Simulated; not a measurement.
Values are calculated unless marked as measured or tabulated.
P+, 14 electrons, occupied as [Ne] 3s2 3p2.

Code: a radial shooting solver on a logarithmic mesh with Libxc functionals. Model: Dirac Kohn-Sham, LDA (Slater exchange, Perdew-Wang correlation), spin-unpolarised, spherical densities, finite nucleus; open shells are shared between the two j in proportion to 2j + 1; Fermi nuclear charge, rms radius 3.1889 fm.

Energy parts (hartree):
| part | energy |
|---|---|
| total | -340.42819 |
| kinetic | 341.38732 |
| electron-nucleus | -808.17634 |
| Hartree | 147.92635 |
| exchange-correlation | -21.56551 |

Orbitals (lengths in bohr, moments of r in powers of bohr):
| orbital | occ. | eigenvalue (hartree) | <r> | small-component weight |
|---|---|---|---|---|
| 1s1/2 | 2 | -76.68590 | 0.1039 | 2.82e-03 |
| 2s1/2 | 2 | -6.75279 | 0.5217 | 4.15e-04 |
| 2p1/2 | 2 | -4.98895 | 0.4844 | 3.95e-04 |
| 2p3/2 | 4 | -4.95526 | 0.4866 | 3.93e-04 |
| 3s1/2 | 2 | -0.85699 | 1.818 | 6.30e-05 |
| 3p1/2 | 0.666667 | -0.52717 | 2.129 | 4.73e-05 |
| 3p3/2 | 1.33333 | -0.52468 | 2.136 | 4.70e-05 |

The highest occupied level is 3p3/2 at -14.277 eV. For comparison, the ionisation energy in NIST's Atomic Spectra Database is 19.769 eV (semi-empirical). In exact Kohn-Sham theory the highest level is minus the ionisation energy, but local and semilocal functionals leave it too shallow, through self-interaction and a potential that decays too fast; potentials with the right tail come closer.

Run on one thread of a shared host, so times are rough (Arm Neoverse N1): 0.08 s of CPU time, 0.08 s wall, 13 iterations on 2189 mesh points.

Beside tabulated values, note that spin-unpolarised runs miss the spin-polarisation part of the exchange energy of open shells.
